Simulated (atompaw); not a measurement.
PBE PAW (atompaw) dataset for iridium (Ir), scalar-relativistic all-electron reference.

iridium (Ir), PAW, made with atompaw 4.2.0.5 (PBE, scalar-relativistic). Core [Kr] 4d10 4f14, reference 5s2 5p6 5d8 6s1 6p0. Waves: 5s (bound): rc 1.30 bohr; 6s (bound): rc 1.50 bohr; 5p (bound): rc 1.90 bohr; 6p (bound, empty): rc 2.20 bohr; 5d (bound): rc 2.20 bohr; 5d channel at 2.6 Ry: rc 2.20 bohr. Local part: troulliermartins scheme with l = 3 at 0 Ry, radius 1.65 bohr. Core correction: smooth core density matched at 1.90 bohr. Augmentation charge: sinc compensation charge, radius 1.65 bohr; PAW radius 2.20 bohr; waves and projectors: custom rrkj vanderbiltortho.

All-electron outer shells of the reference configuration (PBE, scalar-relativistic, ld1.x):

```csv
shell,level (eV),outermost node (bohr),outermost maximum (bohr)
4d,-288.33,0.21,0.42
5s,-95.43,0.50,0.89
4f,-59.54,–,0.39
5p,-52.30,0.54,1.01
6s,-5.55,1.17,2.44
5d,-5.42,0.59,1.31
6p,-0.91,1.40,3.74
```

**Question.** Does the generator finish with these settings?

**Answer.** No. atompaw 4.2.0.5 stopped with "atompaw: The overlap operator has at least one negative eigenvalue!": the overlap operator built from these waves and projectors is not positive definite.

The atompaw run behind this lasted 8.9 s of wall time on one thread (processor not recorded).
